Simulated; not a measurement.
C₉H₁₆Hf⁻, that is Hf(C5H4Me)Me3 with one electron more, relaxed as a doublet with UKS r2SCAN-D4/def2-SVP, starting from the r2SCAN-D4/def2-SVP geometry of the neutral singlet. Force threshold 0.03 eV/Å.

In the def2 sets Hf takes a core potential; there is no spin–orbit coupling. The highest occupied level of the relaxed charge -1 doublet lies above zero (up to 1.66 eV). By energy differences it is unbound by 0.29 eV (each at its own geometry, against the charge 0 singlet, at PBE0-D4/def2-TZVP) and held by the finite basis.

Start:

Cartesian coordinates in Å:
```
Hf -0.712 0.072 -0.209
C 1.736 -0.261 0.439
C 2.376 0.658 1.435
C 1.062 -1.482 0.729
C 0.629 -2.057 -0.499
C 1.025 -1.195 -1.551
C 1.705 -0.084 -0.973
H 2.434 1.688 1.054
H 3.405 0.328 1.658
H 1.825 0.672 2.389
H 0.908 -1.902 1.724
H 0.066 -2.985 -0.609
H 0.827 -1.346 -2.613
H 2.129 0.762 -1.514
C -1.676 -0.139 1.791
H -1.073 0.215 2.647
H -1.993 -1.173 2.027
H -2.597 0.481 1.771
C -2.259 -0.576 -1.677
H -3.194 -0.027 -1.438
H -2.505 -1.653 -1.657
H -2.001 -0.323 -2.723
C -0.524 2.273 -0.514
H -0.197 2.572 -1.527
H 0.141 2.786 0.206
H -1.539 2.698 -0.367
```

**Question.** Estimate the energy that the relaxation releases and the steps that it takes.

**Answer.** 14.8 kcal/mol, in 17 steps; 91 s on 2 threads of AMD EPYC 7R13 on a shared host and a share (18 GiB) of an NVIDIA H100 80GB HBM3. No frequencies were taken in this run, so the end may be a saddle point.

**Question.** Does the start keep its bonding?

**Answer.** By distances, no bond broke or formed. The bond that changes most is Hf1–C4, from 2.54 to 2.67 Å (atoms count from 1).

**Question.** Predict the relaxed structure.

**Answer.** 
| atom | x (Å) | y (Å) | z (Å) |
| --- | --- | --- | --- |
| Hf1 | -0.5063 | 0.2475 | -0.3134 |
| C2 | 1.7522 | -0.5922 | 0.5445 |
| C3 | 2.3897 | 0.1741 | 1.6628 |
| C4 | 0.9480 | -1.7604 | 0.6691 |
| C5 | 0.5420 | -2.1740 | -0.6185 |
| C6 | 1.0933 | -1.2640 | -1.5644 |
| C7 | 1.8503 | -0.2746 | -0.8528 |
| H8 | 2.2435 | 1.2633 | 1.5416 |
| H9 | 3.4815 | 0.0002 | 1.7191 |
| H10 | 1.9530 | -0.1069 | 2.6338 |
| H11 | 0.6495 | -2.2159 | 1.6151 |
| H12 | -0.1229 | -3.0080 | -0.8462 |
| H13 | 0.9460 | -1.3028 | -2.6456 |
| H14 | 2.5027 | 0.4827 | -1.2909 |
| C15 | -1.0530 | 0.4897 | 1.9096 |
| H16 | -0.4739 | 1.3564 | 2.3044 |
| H17 | -0.8933 | -0.3465 | 2.6151 |
| H18 | -2.1188 | 0.7846 | 1.9875 |
| C19 | -2.0288 | -0.4997 | -1.8675 |
| H20 | -3.0507 | -0.1580 | -1.6054 |
| H21 | -2.0867 | -1.5834 | -2.0807 |
| H22 | -1.7796 | 0.0028 | -2.8314 |
| C23 | -1.4177 | 2.3391 | -0.6315 |
| H24 | -1.3711 | 2.6902 | -1.6826 |
| H25 | -0.9525 | 3.1341 | -0.0136 |
| H26 | -2.4963 | 2.3218 | -0.3580 |
Bond lengths: 8 × C–Hf 2.30 to 2.67 Å; 6 × C–C 1.41 to 1.50 Å; 16 × C–H 1.09 to 1.12 Å.
